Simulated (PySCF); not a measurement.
**Question.** What does the GFN2-xTB structure of InChI=1S/C7H4ClN/c8-7-4-2-1-3-6(7)5-9/h1-4H look like in three dimensions?

**Answer.** 
```
atom  x, y, z in Å
N1     3.4341    1.0531   -0.1797
C2     2.3412    0.7144   -0.1213
C3     0.9847    0.3188   -0.0505
C4    -0.0160    1.2902    0.0072
C5    -1.3426    0.9133    0.0747
C6    -1.6820   -0.4316    0.0849
C7    -0.6996   -1.4057    0.0281
C8     0.6332   -1.0344   -0.0392
Cl9    1.8683   -2.2393   -0.1103
H10    0.2657    2.3326   -0.0027
H11   -2.1133    1.6671    0.1192
H12   -2.7191   -0.7257    0.1367
H13   -0.9591   -2.4524    0.0350
```

Orientation and origin are arbitrary. Atoms count from 1 in this order. The 7 C–C bonds span 1.381 Å (C4–C5, aromatic) to 1.415 Å (C2–C3, drawn single), a spread of 0.034 Å. The 9 heavy atoms lie in one plane (0.001 Å rms). The 6-membered ring C3–C4–C5–C6–C7–C8 has internal angles of 119.5° to 120.5° (sum 720°, against 720° for a flat polygon); it is planar, 0.00 Å rms from its mean plane, widest ring torsion 0°.

Bonds between heavy atoms (Å): N1≡C2 1.146, C2–C3 1.415, C3–C4 1.396, C4–C5 1.381, C5–C6 1.387, C6–C7 1.385, C7–C8 1.385, C8–Cl9 1.727, C3–C8 1.398.

Computed geometry: GFN2-xTB, gas phase.

Point group: Cs (tolerance 0.08 Å). GFN2-xTB frequencies: not computed here.

The PBE0/pcSseg-1 NMR shielding run behind this (13 atoms in its input) took 17 s of wall time on one thread (processor not recorded).
